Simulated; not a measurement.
Compare A (`CC(C)/C=C/C(C)C`) with its isomer B (`C[C@@H]1CCC[C@H](C)C1`).

Gas-phase electronic energies from the program, PBE0-D4/def2-TZVP geometries. CCSD(T)/CBS adds triple-zeta CCSD(T) − MP2 to the extrapolated MP2 energy (def2 sets, frozen cores). Functionals use def2-TZVPP. B3LYP here is the variant with VWN-RPA as its local correlation; programs differ in this. One conformer a species, not always the lowest.

A:

Z-matrix (Å, degrees):
```
C
C 1 1.519
H 1 1.092 2 111.7
H 1 1.094 2 111.0 3 -120.6
H 1 1.092 2 110.4 3 120.1
C 2 1.499 1 114.0 3 58.0
C 2 1.528 1 111.0 3 -177.3
H 2 1.100 1 107.8 3 -60.4
C 6 1.327 2 127.2 1 2.1
H 6 1.091 2 114.8 1 -178.9
H 7 1.093 2 111.4 1 178.7
H 7 1.093 2 111.0 1 58.4
H 7 1.094 2 110.4 1 -61.6
C 9 1.497 6 125.0 2 179.1
H 9 1.090 6 119.7 2 -0.9
C 14 1.526 9 110.7 6 118.8
C 14 1.526 9 110.6 6 -118.1
H 14 1.097 9 108.0 6 0.3
H 16 1.092 14 111.2 9 -59.1
H 16 1.093 14 111.0 9 -179.8
H 16 1.095 14 110.7 9 60.7
H 17 1.092 14 111.2 9 59.2
H 17 1.093 14 111.0 9 179.9
H 17 1.095 14 110.7 9 -60.6
```

B:

```xyz
24

C     2.652    0.131    0.597
C     1.309    0.313   -0.089
C     0.579    1.549    0.425
C    -0.779    1.724   -0.238
C    -1.637    0.478   -0.076
C    -0.934   -0.770   -0.596
C    -1.786   -2.013   -0.405
C     0.429   -0.921    0.071
H     3.292    1.007    0.459
H     3.184   -0.740    0.207
H     2.519   -0.017    1.674
H     1.489    0.457   -1.164
H     0.445    1.451    1.511
H     1.198    2.439    0.269
H    -1.294    2.596    0.176
H    -0.635    1.927   -1.306
H    -1.871    0.333    0.987
H    -2.596    0.606   -0.589
H    -0.764   -0.631   -1.673
H    -1.289   -2.902   -0.802
H    -2.752   -1.914   -0.908
H    -1.981   -2.188    0.658
H     0.944   -1.800   -0.331
H     0.280   -1.114    1.143
```

**Question.** Which is lower in electronic energy at CCSD(T)/CBS, and by how much? (Best estimate.)

**Answer.** Computed: B, by 86.4 kJ/mol.

**Question.** Give E(B) − E(A) in kJ/mol with r2SCAN-D4, MP2/def2-TZVPP, ωB97M-V, CCSD(T)/def2-TZVPP, B3LYP, PBE-D4, B2PLYP. (An estimate is asked.)

**Answer.** The program gave: r2SCAN-D4 -86.4, MP2/def2-TZVPP -93.8, ωB97M-V -89.3, CCSD(T)/def2-TZVPP -86.3, B3LYP -62.6, PBE-D4 -83.6, B2PLYP -73.6. None reverses the order clearly.

Largest T1 diagnostic: 0.009.

In def2-TZVPP, CCSD(T) changes the Hartree–Fock value by −17.9 kJ/mol (the triples alone add +1.3 kJ/mol) and MP2 changes it by −25.3 kJ/mol. The D4 term adds −10.1 kJ/mol with B3LYP and −5.3 kJ/mol with PBE0; it sums over pairs of atoms, weighted by their polarisabilities, and B3LYP, whose exchange is more repulsive, gets the larger term.

Wall times of runs on species here (24 atoms): PBE-D4/def2-TZVPP single point (2 runs), 3.6 to 14 s each on one NVIDIA H100 GPU, with 4 to 5 threads; wB97M-V/def2-TZVPP single point (2 runs), 9.5 to 10 s each on one NVIDIA H100 GPU, with 4 to 5 threads; PBE0-D4/def2-TZVPP single point (2 runs), 4 to 18 s each on one NVIDIA H100 GPU, with 4 to 5 threads; B97M-V/def2-TZVPP single point, 22 s on one NVIDIA H100 GPU, with 5 threads; PBE0-D4/def2-TZVP relaxation (2 runs), 9.5 to 47 s each on one NVIDIA H100 GPU, with 4 to 5 threads; CCSD(T)/def2-TZVPP single point (2 runs), 27 to 35 s each on one NVIDIA H100 GPU, with 4 to 5 threads. The processor was AMD EPYC 7R13. The hosts and some GPUs were shared, and the program was a development build.
